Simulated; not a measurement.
Total energies of CH$_{8}$AlNSi (`[NH2][AlH][CH2][SiH3]`).

```
atom   x (Å)   y (Å)   z (Å)
  N1   1.219   0.860  -1.618
 Al2   0.625   1.333  -0.023
  C3  -0.860   0.326   0.745
 Si4  -0.651  -1.521   0.647
  H5   0.866   0.090  -2.163
  H6   1.974   1.314  -2.107
  H7   1.339   2.550   0.699
  H8  -1.778   0.594   0.206
  H9  -1.006   0.624   1.789
 H10  -1.783  -2.274   1.258
 H11   0.598  -1.945   1.342
 H12  -0.541  -1.952  -0.775
```

The species carries charge 0 and has multiplicity 1. Geometry: relaxed with PBE0-D4/def2-TZVP. It is one conformer, not always the lowest. Basis def2-TZVPP.

RPA on PBE orbitals: Hartree–Fock energy of these orbitals -627.87927 Eh, correlation -1.07434 Eh (frozen core).

```csv
functional,energy without D4 (Eh),D4 term (kJ/mol)
r2SCAN,-629.57861,-5.8
LC-ωPBE,-629.46248,–
```

Task: Give the same for LDA (SPW92), PBE, revPBE, BLYP, B97M-V, PBE0, B3LYP, r2SCANh, r2SCAN0, HSE06 (plane-wave form), BHLYP, CAM-B3LYP, ωB97X-V, ωB97M-V, B2PLYP, PBE-QIDH. (Estimate.)

Result: The calculation gave: 
```json
{"functional": "LDA (SPW92)", "energy without D4 (Eh)": "-626.59781", "D4 term (kJ/mol)": "–"}
{"functional": "PBE", "energy without D4 (Eh)": "-629.26405", "D4 term (kJ/mol)": "-23.1"}
{"functional": "revPBE", "energy without D4 (Eh)": "-629.54142", "D4 term (kJ/mol)": "-65.1"}
{"functional": "BLYP", "energy without D4 (Eh)": "-629.63770", "D4 term (kJ/mol)": "-49.7"}
{"functional": "B97M-V", "energy without D4 (Eh)": "-629.55533", "D4 term (kJ/mol)": "–"}
{"functional": "PBE0", "energy without D4 (Eh)": "-629.33332", "D4 term (kJ/mol)": "-19.7"}
{"functional": "B3LYP", "energy without D4 (Eh)": "-629.74581", "D4 term (kJ/mol)": "-37.2"}
{"functional": "r2SCANh", "energy without D4 (Eh)": "-629.57125", "D4 term (kJ/mol)": "-6.2"}
{"functional": "r2SCAN0", "energy without D4 (Eh)": "-629.56109", "D4 term (kJ/mol)": "-6.9"}
{"functional": "HSE06 (plane-wave form)", "energy without D4 (Eh)": "-629.31453", "D4 term (kJ/mol)": "-18.5"}
{"functional": "BHLYP", "energy without D4 (Eh)": "-629.63480", "D4 term (kJ/mol)": "-29.9"}
{"functional": "CAM-B3LYP", "energy without D4 (Eh)": "-629.65352", "D4 term (kJ/mol)": "-20.2"}
{"functional": "ωB97X-V", "energy without D4 (Eh)": "-629.57744", "D4 term (kJ/mol)": "–"}
{"functional": "ωB97M-V", "energy without D4 (Eh)": "-629.59485", "D4 term (kJ/mol)": "–"}
{"functional": "B2PLYP", "energy without D4 (Eh)": "-629.36718", "D4 term (kJ/mol)": "–"}
{"functional": "PBE-QIDH", "energy without D4 (Eh)": "-629.15059", "D4 term (kJ/mol)": "–"}
```

B3LYP takes the VWN-RPA correlation (the form of Gaussian; ORCA's B3LYP/G). HSE06 is the plane-wave form, built on full-range PBE exchange. The double hybrids freeze the cores in their second-order part.

LC-ωPBE has ω = 0.4 bohr⁻¹.

Wall-clock times of runs on this molecule (12 atoms): LC-wPBE/def2-TZVPP single point, 3.5 s; PBE0-D4/def2-TZVPP single point, 3.6 s; B97M-V/def2-TZVPP single point, 6 s; wB97M-V/def2-TZVPP single point, 10 s; PBE0-D4/def2-TZVP relaxation, 1.9 min; PBE0-D4/def2-TZVP vibrational analysis, 2.4 min. They ran on 4 threads of virtual AMD Turin. The hosts were shared with other jobs. The program was a development build.
